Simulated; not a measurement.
Two isomers of C2H7NSi: A = `CC1N[SiH2]1`, B = `C1NC[SiH2]1`.

Computed with an electronic-structure code on PBE0-D4/def2-TZVP structures; ΔE is electronic, products minus reactants. CCSD(T)/CBS adds triple-zeta CCSD(T) − MP2 to the extrapolated MP2 energy (def2 sets, frozen cores). Functionals use def2-TZVPP. B3LYP here is the variant with VWN-RPA as its local correlation; programs differ in this. Close contacts that the SMILES don't draw, and that count in the energies: Si···N 2.31 Å in `C1NC[SiH2]1`.

A:

Z-matrix (Å, degrees):
```
C
C 1 1.504
H 1 1.092 2 111.0
H 1 1.095 2 110.9 3 119.5
H 1 1.093 2 110.8 3 -120.4
N 2 1.495 1 115.4 3 -46.5
Si 2 1.836 1 126.8 3 25.7
H 2 1.093 1 113.5 3 178.1
H 6 1.010 2 116.3 1 -121.2
H 7 1.482 2 118.7 1 151.4
H 7 1.479 2 124.3 1 -4.5
```

B:

```xyz
11

C     0.359   -0.025   -1.139
N    -0.528   -0.940   -0.397
C    -0.776   -0.238    0.876
Si    0.873    0.627    0.559
H     1.077   -0.539   -1.780
H    -0.167    0.736   -1.734
H    -1.362   -1.223   -0.897
H    -1.624    0.462    0.852
H    -0.899   -0.911    1.727
H     0.989    2.095    0.779
H     2.058   -0.044    1.155
```

(1) Which is lower in electronic energy at CCSD(T)/CBS, and by how much? (Best estimate.)

(2) Give E(B) − E(A) in kcal/mol with CCSD/def2-TZVPP, B3LYP, MP2/def2-TZVPP, PBE-D4, BLYP-D4, B3LYP-D4, ωB97M-V. (Estimate.)

(3) Does the order hold for the free energy at 298.15 K (harmonic terms from PBE0-D4)? (Estimate.)

Largest T1 diagnostic: 0.012.

## Answers

(1) The calculation gave: A, by 5.4 kcal/mol.

(2) The calculation gave: CCSD/def2-TZVPP 4.6, B3LYP 5.8, MP2/def2-TZVPP 6.0, PBE-D4 5.4, BLYP-D4 6.4, B3LYP-D4 5.4, ωB97M-V 4.6. None reverses the order clearly.

(3) Computed: Yes: G(B) − G(A) = +6.2 kcal/mol.

From PBE to PBE0 (25 % exact exchange), in def2-TZVPP and without D4, E(B) − E(A) moves by −1.2 kcal/mol. At CCSD(T), def2-SVP lies −1.5 kcal/mol from the extrapolated value and def2-TZVPP −0.3 kcal/mol.

Wall-clock times of runs on species here (11 atoms): BLYP-D4/def2-TZVPP single point (2 runs), 3.1 s each; PBE0-D4/def2-TZVPP single point (2 runs), 3.7 to 4.2 s each; B3LYP-D4/def2-TZVPP single point (2 runs), 6.5 s each; B97M-V/def2-TZVPP single point (2 runs), 13 to 15 s each; PBE0-D4/def2-TZVP relaxation (2 runs), 34 to 94 s each; CCSD(T)/def2-TZVPP single point (2 runs), 7 to 8 min each. They ran on 2 threads of Arm Neoverse V1. The hosts were shared with other jobs. The program was a development build.
